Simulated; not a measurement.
The numbers below are computed, except where a source is named.
All-electron atom: Bk XXXVII in [Kr] 4d10 4f14 5s1 (the NIST ground configuration).

Level of theory: scalar-relativistic Kohn-Sham, exchange-only LDA, spin-polarised, spherical densities, point nucleus; open shells are filled with parallel spins first (spin-orbit coupling, left out, can overturn this in heavy ions) (a radial shooting solver on a logarithmic mesh with Libxc functionals).

Energy parts (eV):
total: -854968.83
kinetic: 1035641.39
electron-nucleus: -2117706.63
Hartree: 239347.46
exchange: -12251.05

Orbitals (lengths in bohr, moments of r in powers of bohr; <r^-3> diverges for s and p1/2):
[
 {"orbital": "1s up", "occ.": "1", "eigenvalue (eV)": "-133468.7", "<r^-3>": "-", "<1/r>": "136.0", "<r^2>": "0.0002240"},
 {"orbital": "1s down", "occ.": "1", "eigenvalue (eV)": "-133468.0", "<r^-3>": "-", "<1/r>": "136.0", "<r^2>": "0.0002240"},
 {"orbital": "2s up", "occ.": "1", "eigenvalue (eV)": "-26421.75", "<r^-3>": "-", "<1/r>": "32.07", "<r^2>": "0.003322"},
 {"orbital": "2s down", "occ.": "1", "eigenvalue (eV)": "-26421.39", "<r^-3>": "-", "<1/r>": "32.07", "<r^2>": "0.003322"},
 {"orbital": "2p up", "occ.": "3", "eigenvalue (eV)": "-21711.19", "<r^-3>": "59790", "<1/r>": "25.86", "<r^2>": "0.003067"},
 {"orbital": "2p down", "occ.": "3", "eigenvalue (eV)": "-21710.86", "<r^-3>": "59790", "<1/r>": "25.86", "<r^2>": "0.003067"},
 {"orbital": "3s up", "occ.": "1", "eigenvalue (eV)": "-7624.846", "<r^-3>": "-", "<1/r>": "11.77", "<r^2>": "0.02125"},
 {"orbital": "3s down", "occ.": "1", "eigenvalue (eV)": "-7624.507", "<r^-3>": "-", "<1/r>": "11.77", "<r^2>": "0.02125"},
 {"orbital": "3p up", "occ.": "3", "eigenvalue (eV)": "-6333.214", "<r^-3>": "14870", "<1/r>": "10.04", "<r^2>": "0.02330"},
 {"orbital": "3p down", "occ.": "3", "eigenvalue (eV)": "-6332.877", "<r^-3>": "14870", "<1/r>": "10.04", "<r^2>": "0.02330"},
 {"orbital": "3d up", "occ.": "5", "eigenvalue (eV)": "-5314.452", "<r^-3>": "1572", "<1/r>": "9.261", "<r^2>": "0.01945"},
 {"orbital": "3d down", "occ.": "5", "eigenvalue (eV)": "-5314.122", "<r^-3>": "1572", "<1/r>": "9.261", "<r^2>": "0.01945"},
 {"orbital": "4s up", "occ.": "1", "eigenvalue (eV)": "-2802.686", "<r^-3>": "-", "<1/r>": "5.203", "<r^2>": "0.09530"},
 {"orbital": "4s down", "occ.": "1", "eigenvalue (eV)": "-2802.077", "<r^-3>": "-", "<1/r>": "5.204", "<r^2>": "0.09525"},
 {"orbital": "4p up", "occ.": "3", "eigenvalue (eV)": "-2375.866", "<r^-3>": "4147", "<1/r>": "4.521", "<r^2>": "0.1119"},
 {"orbital": "4p down", "occ.": "3", "eigenvalue (eV)": "-2375.101", "<r^-3>": "4151", "<1/r>": "4.523", "<r^2>": "0.1118"},
 {"orbital": "4d up", "occ.": "5", "eigenvalue (eV)": "-1984.146", "<r^-3>": "409.5", "<1/r>": "4.110", "<r^2>": "0.1189"},
 {"orbital": "4d down", "occ.": "5", "eigenvalue (eV)": "-1983.240", "<r^-3>": "410.0", "<1/r>": "4.113", "<r^2>": "0.1187"},
 {"orbital": "4f up", "occ.": "7", "eigenvalue (eV)": "-1585.184", "<r^-3>": "96.05", "<1/r>": "3.801", "<r^2>": "0.1093"},
 {"orbital": "4f down", "occ.": "7", "eigenvalue (eV)": "-1584.287", "<r^-3>": "96.23", "<1/r>": "3.805", "<r^2>": "0.1090"},
 {"orbital": "5s up", "occ.": "1", "eigenvalue (eV)": "-1387.689", "<r^-3>": "-", "<1/r>": "2.639", "<r^2>": "0.3355"},
 {"orbital": "5s down", "occ.": "0", "eigenvalue (eV)": "-1383.279", "<r^-3>": "-", "<1/r>": "2.644", "<r^2>": "0.3347"}
]

The highest occupied level is 5s up at -1387.7 eV. Summed over all electrons, <r^2> = 4.315 bohr^2, which gives a Langevin (diamagnetic) susceptibility term of -3.42 x 10^-6 cm^3/mol. For comparison, the ionisation energy in NIST's Atomic Spectra Database is 1410 eV (theoretical). In exact Kohn-Sham theory the highest level is minus the ionisation energy, but local and semilocal functionals leave it too shallow, through self-interaction and a potential that decays too fast; potentials with the right tail come closer. Spin moment in Bohr magnetons: 1.

Cost: the run behind this took 0.23 s (wall time) on one thread (processor not recorded).
